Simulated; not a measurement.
Bi4+, 79 electrons, occupied as [Xe] 4f14 5d10 6s1.

Method: scalar-relativistic Kohn-Sham, LDA (Slater exchange, Perdew-Zunger correlation), spin-polarised, spherical densities, point nucleus; open shells are filled with parallel spins first (spin-orbit coupling, left out, can overturn this in heavy ions); computed with a radial shooting solver on a logarithmic mesh with Libxc functionals.

Energy parts (eV):
total: -585477.42
kinetic: 664197.29
electron-nucleus: -1460761.96
Hartree: 221480.17
exchange-correlation: -10392.92

Orbitals (lengths in bohr, moments of r in powers of bohr; r(max) is where P^2 peaks):
| orbital | occ. | eigenvalue (eV) | r(max) |
|---|---|---|---|
| 1s up | 1 | -90659.98 | 0.009660 |
| 1s down | 1 | -90659.93 | 0.009660 |
| 2s up | 1 | -16324.38 | 0.05621 |
| 2s down | 1 | -16324.36 | 0.05621 |
| 2p up | 3 | -13972.64 | 0.04692 |
| 2p down | 3 | -13972.62 | 0.04692 |
| 3s up | 1 | -3971.632 | 0.1586 |
| 3s down | 1 | -3971.609 | 0.1586 |
| 3p up | 3 | -3300.008 | 0.1589 |
| 3p down | 3 | -3299.984 | 0.1589 |
| 3d up | 5 | -2625.187 | 0.1294 |
| 3d down | 5 | -2625.165 | 0.1294 |
| 4s up | 1 | -942.7510 | 0.3559 |
| 4s down | 1 | -942.7152 | 0.3559 |
| 4p up | 3 | -722.6835 | 0.3761 |
| 4p down | 3 | -722.6437 | 0.3761 |
| 4d up | 5 | -471.3425 | 0.3816 |
| 4d down | 5 | -471.2981 | 0.3816 |
| 4f up | 7 | -194.3785 | 0.3415 |
| 4f down | 7 | -194.3307 | 0.3415 |
| 5s up | 1 | -199.2458 | 0.7694 |
| 5s down | 1 | -199.1525 | 0.7694 |
| 5p up | 3 | -137.0992 | 0.8589 |
| 5p down | 3 | -136.9603 | 0.8588 |
| 5d up | 5 | -67.8512 | 1.030 |
| 5d down | 5 | -67.5064 | 1.028 |
| 6s up | 1 | -51.8660 | 1.780 |
| 6s down | 0 | -50.9495 | 1.775 |

The highest occupied level is 6s up at -51.866 eV. The density falls to 0.001 e/bohr^3 at r = 3.19 bohr.

Run time: the run behind this needed 0.3 s of wall time on one thread (processor not recorded).
